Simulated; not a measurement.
Md+, 100 electrons, occupied as [Rn] 5f13 7s1 (the NIST ground configuration).

Method: scalar-relativistic Kohn-Sham, r2SCAN, spin-polarised, spherical densities, finite nucleus; open shells are filled with parallel spins first (spin-orbit coupling, left out, can overturn this in heavy ions); meta-GGA in the generalised Kohn-Sham scheme; Fermi nuclear charge, rms radius 5.89 fm (estimated from 0.836 A^(1/3) + 0.57 fm); computed with a radial shooting solver on a logarithmic mesh with Libxc functionals.

Energy parts (hartree):
total: -35612.4761
kinetic: 43759.6225
electron-nucleus: -91872.3551
Hartree: 13061.1363
exchange-correlation: -560.8799

Orbitals (lengths in bohr, moments of r in powers of bohr; r(max) is where P^2 peaks):
| orbital | occ. | eigenvalue (hartree) | r(max) |
|---|---|---|---|
| 1s up | 1 | -5379.031 | 0.006774 |
| 1s down | 1 | -5379.031 | 0.006774 |
| 2s up | 1 | -1045.350 | 0.04153 |
| 2s down | 1 | -1045.349 | 0.04153 |
| 2p up | 3 | -836.1892 | 0.03659 |
| 2p down | 3 | -836.1890 | 0.03659 |
| 3s up | 1 | -272.3047 | 0.1184 |
| 3s down | 1 | -272.2968 | 0.1184 |
| 3p up | 3 | -215.2986 | 0.1236 |
| 3p down | 3 | -215.2901 | 0.1236 |
| 3d up | 5 | -172.7095 | 0.1017 |
| 3d down | 5 | -172.7029 | 0.1017 |
| 4s up | 1 | -73.43620 | 0.2626 |
| 4s down | 1 | -73.43231 | 0.2626 |
| 4p up | 3 | -54.84305 | 0.2852 |
| 4p down | 3 | -54.84062 | 0.2852 |
| 4d up | 5 | -38.52988 | 0.2877 |
| 4d down | 5 | -38.52673 | 0.2877 |
| 4f up | 7 | -22.16566 | 0.2462 |
| 4f down | 7 | -22.15899 | 0.2462 |
| 5s up | 1 | -17.12824 | 0.5346 |
| 5s down | 1 | -17.10780 | 0.5345 |
| 5p up | 3 | -11.19201 | 0.5989 |
| 5p down | 3 | -11.16410 | 0.5987 |
| 5d up | 5 | -5.57347 | 0.6661 |
| 5d down | 5 | -5.54066 | 0.6657 |
| 6s up | 1 | -2.58408 | 1.121 |
| 6s down | 1 | -2.56047 | 1.123 |
| 6p up | 3 | -1.22220 | 1.373 |
| 6p down | 3 | -1.20522 | 1.375 |
| 5f up | 7 | -0.46982 | 0.8024 |
| 5f down | 6 | -0.43875 | 0.8025 |
| 7s up | 1 | -0.37220 | 3.037 |
| 6d up | 0 | -0.22735 | 2.214 |
| 7p up | 0 | -0.18892 | 3.955 |

The highest occupied level is 7s up at -10.128 eV. Summed over all electrons, <r^2> = 65.81 bohr^2, which gives a Langevin (diamagnetic) susceptibility term of -52.1 x 10^-6 cm^3/mol.

The calculation behind this took 0.46 s (wall time) on one thread (processor not recorded).
